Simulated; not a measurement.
Calculated with an electronic-structure code (gas phase, PBE0-D4/def2-TZVP geometries, no zero-point term in ΔE). CCSD(T)/CBS adds triple-zeta CCSD(T) − MP2 to the extrapolated MP2 energy (def2 sets, frozen cores). This one scheme is used for every species. def2 core potentials past Kr. For Te outer-core shells are correlated without core-valence functions, which leaves a few kJ/mol of doubt a bond. Each species was taken in one conformer, which may not be the lowest.

Reaction (formal exchange of groups at a Te–C bond): `O=C(O)[TeH]` + `CC[SiH3]` → `CC[SiH2][TeH]` + `O=CO`

```tsv
species	SCS-MP2/def2-QZVPP energy (Eh)
`O=C(O)[TeH]`	-457.06420
`CC[SiH3]`	-369.92262
`CC[SiH2][TeH]`	-637.49645
`O=CO`	-189.52426
```

Problem. Work out ΔE.

Solution. ΔE = (-637.49645) + (-189.52426) − (-457.06420) − (-369.92262) = -0.03389 Eh = -89.0 kJ/mol. CCSD(T)/CBS gives -90.4 kJ/mol.

Largest T1 diagnostic among the species: 0.016.

In def2-TZVPP, CCSD(T) changes the Hartree–Fock value by +10.2 kJ/mol (the triples alone add +3.0 kJ/mol) and MP2 changes it by +5.8 kJ/mol. The D4 term adds −4.1 kJ/mol with B3LYP and −2.7 kJ/mol with PBE0; it sums over pairs of atoms, weighted by their polarisabilities, and B3LYP, whose exchange is more repulsive, gets the larger term. From PBE to PBE0 (25 % exact exchange), in def2-TZVPP and without D4, ΔE moves by −10.3 kJ/mol.

B3LYP here is the variant with VWN-RPA as its local correlation; programs differ in this.

Wall times of runs on species here (5 to 12 atoms): PBE0-D4/def2-TZVPP single point (4 runs), 1.4 to 2.4 s each on 2 to 4 threads; MP2/def2-QZVPP single point (3 runs), 13 to 26 s each on 2 to 4 threads; CCSD(T)/def2-TZVPP single point (4 runs), 11 s to 1.7 min each on 2 to 4 threads; CCSD(T)/def2-QZVPP single point, 8 min on 2 threads. They ran on various AMD EPYC and Intel Xeon processors (where recorded). Some hosts were shared, and the program was a development build.
